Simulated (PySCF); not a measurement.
**Ionisation energy of Cm⁸⁷⁺ by level of theory**

Cm⁸⁷⁺ [He] 2s2 2p5 (2P) → Cm⁸⁸⁺ [He] 2s2 2p4 (3P), as a difference of total energies. All numbers are calculated (PySCF 2.14, scalar relativity by spin-free X2C-1e, in an even-tempered Gaussian basis (18 s from 77 bohr⁻², ratio 2.2; 13 p from 100 bohr⁻², ratio 2.2; 5 d from 380 bohr⁻², ratio 2.4; 5 f from 570 bohr⁻², ratio 2.4; 4 g from 850 bohr⁻², ratio 2.4)). Correlated levels: nothing frozen; virtual orbitals above 40 to 60 times the deepest correlated orbital energy dropped. The calculations carry no spin-orbit coupling.

| method | ionisation energy (eV) |
| --- | --- |
| UHF | 29593.0 |
| LDA | 29582.8 |
| PBE | 29591.2 |
| PBE0 | 29592.1 |
| r2SCAN | 29599.9 |
| M06-L | 29598.3 |
| TPSS | 29592.0 |
| MP2 (all electrons) | 29595.1 |
| SCS-MP2 (all electrons) | 29595.0 |

**Question.** How much does correlation contribute at MP2 (all electrons)?

**Answer.** 29595.1 − (29593.0) = 2.1 eV, measured against UHF.

Spin-orbit coupling is strong in these open shells (close to jj coupling). The scalar numbers leave it out and a first-order estimate fails, so it can dominate the gap to the real levels.

For this ion Breit and QED terms and the two-electron picture change, all absent here, outweigh the differences among the correlated methods.

For comparison: 28180 ± 250 eV (theoretical estimate listed by NIST; NIST Atomic Spectra Database, ionization energies).
